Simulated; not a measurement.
I$_{3}$Ti, charge +1, triplet, geometry from GFN2-xTB of the parent state (such geometries of metal compounds can be far from the true shape) (the multiplicity is a formal guess) (all electrons, no relativity); BLYP/STO-3G run with an electronic-structure code.

Here is a job for the program.
Input:
```yaml
crystal:
  periodic: [false, false, false]
  atoms:
    - {symbol: Ti, position_ang: [-0.26398825, 0.29094200, 0.54074495]}
    - {symbol: I, position_ang: [-1.96538900, -1.56820713, -0.23004499]}
    - {symbol: I, position_ang: [0.02545701, 2.17943500, -1.27450510]}
    - {symbol: I, position_ang: [2.04951202, -0.73199625, 1.28008992]}
basis:
  gaussian:
    orbitals: STO-3G
hamiltonian:
  xc: blyp
total_charge: 1
magnetization: {spin_polarized: true, initial_magnetization: 2}
```

Problem. Write the output that the program gives for this input, abridged.

Solution. 
```
Functional definition: BLYP
1244 factors; their error is unknown
mean field evaluation 1: about -582285.9005 eV, gradient 1.7e1 eV
mean field evaluation 2: about -582099.6904 eV, gradient 1.8e2 eV
mean field evaluation 4: about -582288.6333 eV, gradient 3.7e0 eV
mean field evaluation 8: about -582288.7409 eV, gradient 1.1e-1 eV
mean field evaluation 16: about -582288.6951 eV, gradient 7.0e-5 eV
mean field evaluation 32: about -582288.6300 eV, gradient 5.7e-1 eV
mean field evaluation 64: about -582288.4187 eV, gradient 3.1e-1 eV
mean field evaluation 96: about -582286.8331 eV, gradient 3.3e0 eV
mean field evaluation 128: about -582288.3950 eV, gradient 1.5e-2 eV
mean field -582288.69514061 eV, -21398.7148569639 hartree, gradient 2.9e-6 eV, S^2 2.003103; 14 other end points of the search recorded, 0 dependent functions left out
reference -582288.69541510 eV, -21398.7148670513 hartree; 91, 89 occupied and 8, 10 virtual orbitals, 1244 factors
Total energy: -582288.69541510 eV, -21398.7148670513 hartree
```
